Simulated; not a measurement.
Reactions of `[F][GeH2][Cl]`.

Computed with an electronic-structure code on PBE0-D4/def2-TZVP structures; ΔE is electronic, products minus reactants. CCSD(T)/CBS is the MP2 limit (def2-TZVPP, def2-QZVPP) plus CCSD(T) − MP2 in def2-TZVPP, frozen cores. This one scheme is used for every species, atoms too. No spin–orbit coupling; open shells (•) take unrestricted orbitals. Spin–orbit coupling would lower the free atoms: a little for F. Elements past krypton have def2 core potentials. For Ge, I, Te outer-core shells are correlated without core-valence functions, so the limit isn't a true one: a few kJ/mol of doubt a bond, and 10 to 20 or more in all where bonds break to atoms. Scalar relativity is left out up to krypton. Each species was taken in one conformer, which may not be the lowest.

| reaction | HF/CBS(def2) (kcal/mol) | MP2/CBS(def2) (kcal/mol) | CCSD(T)/CBS(def2) (kcal/mol) |
| --- | --- | --- | --- |
| `[F][GeH2][Cl]` + H₂ → `[F][GeH3]` + HCl | 12.2 | 15.8 | 13.9 |
| `[F][GeH2][Cl]` → F• + `[Cl][GeH2]`• | 92.3 | 139.8 | 132.0 |
| `[F][GeH2][Cl]` + `CBC(C)N` → `C[BH][GeH2][Cl]` + `CC(N)F` | 21.8 | 22.9 | 20.4 |
| `[F][GeH2][Cl]` + HI → `[F][GeH2][I]` + HCl | 0.1 | -3.0 | -2.0 |
| `[F][GeH2][Cl]` + `[CH3][Zn][TeH]` → `[CH3][Zn][Te][GeH2][F]` + HCl | 2.7 | -4.4 | -3.5 |
| `[F][GeH2][Cl]` → HCl + `[F][GeH]` | 45.9 | 49.0 | 45.3 |
| `[F][GeH2][Cl]` + `S[SiH2]Cl` → `Cl[SiH2][S][GeH2][Cl]` + H–F | 8.7 | -2.5 | -0.5 |
| `[F][GeH2][Cl]` + `N[Si@@H](Cl)[C@H](O)F` → `N[SiH](Cl)[GeH2][F]` + `OC(F)Cl` | 25.8 | 22.8 | 21.9 |
| `[F][GeH2][Cl]` + CH₃SH → `C[S][GeH2][Cl]` + H–F | 8.8 | -1.3 | 0.3 |
| `[F][GeH2][Cl]` + `N[SiH](Cl)Cl` → `[Cl][GeH2][NH][SiH](Cl)Cl` + H–F | 14.8 | 6.2 | 7.3 |

Largest T1 diagnostic: 0.014, for `[F][GeH]`.

Wall times of runs on species here (2 to 15 atoms): PBE0-D4/def2-TZVPP single point (23 runs), 0.05 to 15 s each on 2 to 4 threads, plus one NVIDIA H100 GPU for 3 of the runs; PBE0-D4/def2-TZVP vibrational analysis (17 runs), 0.15 s to 2.1 min each on 2 to 4 threads, plus one NVIDIA H100 GPU for one of the runs. They ran on various AMD EPYC, Arm Neoverse and Intel Xeon processors (where recorded). Some hosts and some GPUs were shared, and the program was a development build.
